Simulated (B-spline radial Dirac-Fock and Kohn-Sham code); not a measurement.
Form factor and incoherent scattering function of Bk³⁶⁺

System: Bk³⁶⁺ in the configuration 1s2 2s2 2p6 3s2 3p6 3d10 4s2 4p6 4d10 4f14 5s1.

Model: Dirac-Fock orbitals of the configuration average with a finite nucleus. Program: a B-spline atomic structure program. f₀ is the Fourier transform of the spherical electron density, S the Waller-Hartree incoherent function, and s = sin θ/λ. The electron scattering factor follows from the Mott-Bethe formula f_e = 0.023934 Å⁻¹·(Z − f₀)/s².

```
s (Å⁻¹)      f₀       S  f_e (Å)
      0  61.000   0.000        –
   0.05  60.921   0.062  345.408
    0.1  60.684   0.247   86.918
   0.15  60.293   0.549   39.046
    0.2  59.752   0.963   22.287
   0.25  59.067   1.477   14.526
    0.3  58.247   2.082   10.306
   0.35  57.301   2.764    7.756
    0.4  56.238   3.512    6.097
   0.45  55.072   4.314    4.956
    0.5  53.813   5.158    4.135
    0.6  51.070   6.934    3.054
    0.7  48.112   8.773    2.388
    0.8  45.038  10.629    1.943
    0.9  41.941  12.471    1.627
      1  38.898  14.277    1.391
    1.1  35.974  16.032    1.207
    1.2  33.218  17.724    1.060
    1.4  28.330  20.893    0.839
    1.6  24.354  23.776    0.679
    1.8  21.253  26.415    0.560
      2  18.900  28.865    0.467
    2.5  15.232  34.345    0.313
      3  13.052  38.883    0.223
    3.5  11.256  42.419    0.168
      4   9.600  45.120    0.131
      5   7.013  48.970    0.086
      6   5.559  51.652    0.061
```

f₀ starts at the number of electrons, 61, and has fallen to half at s ≈ 1.31 Å⁻¹. The sum of ⟨r²⟩ over the electrons is 4.302 bohr². For an ion f_e diverges as s goes to zero, because of the net charge.

Values without a named source are computed, but for edge energies of neutral atoms, which are taken from tables.
